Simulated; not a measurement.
The input (input.yaml):

```yaml
crystal:
  periodic: [false, false, false]
  atoms:
    - { symbol: Ge, position_ang: [0.0, 0.0, 0.0] }
    - { symbol: H, position_ang: [0.0, 0.0, 1.9] }
    - { symbol: Cl, position_ang: [2.0935, 0.0, -0.7393] }
    - { symbol: Cl, position_ang: [-1.0456, 1.8115, -0.7393] }
    - { symbol: F, position_ang: [-0.7913, -1.3709, -0.5594] }
    - { symbol: "N", position_ang: [1.159, 1.7479, 0.6969] }
    - { symbol: H, position_ang: [2.0156, 1.6075, 1.3053] }
    - { symbol: H, position_ang: [0.8584, 2.7267, 0.4227] }
    - { symbol: H, position_ang: [0.5662, 0.8538, 1.831] }
basis:
  gaussian: { orbitals: def2-SVP }
hamiltonian:
  xc: pbe
  dispersion: d4
relax:
  f_tol: 0.15
  max_steps: 25
  restrain:
    - { distance: [0, 5], at: 1.91, k: 30.0 }
    - { distance: [8, 1], at: 0.66, k: 30.0 }
    - { distance: [0, 1], at: 2.75, k: 30.0 }
    - { distance: [8, 5], at: 2.26, k: 30.0 }
```

Launched with:

```bash
$ dft run input.yaml --threads 4 --pin off --max-ram 5120MiB --backend cpu --events-out ev --progress --plain --runs-dir out
```

Hardware: 4 threads of Arm Neoverse V2 (shared host).

Question: Roughly how long does this run take, and how much memory?

Answer: 19 s, with a peak of 0.18 GiB, for 12 ionic steps.
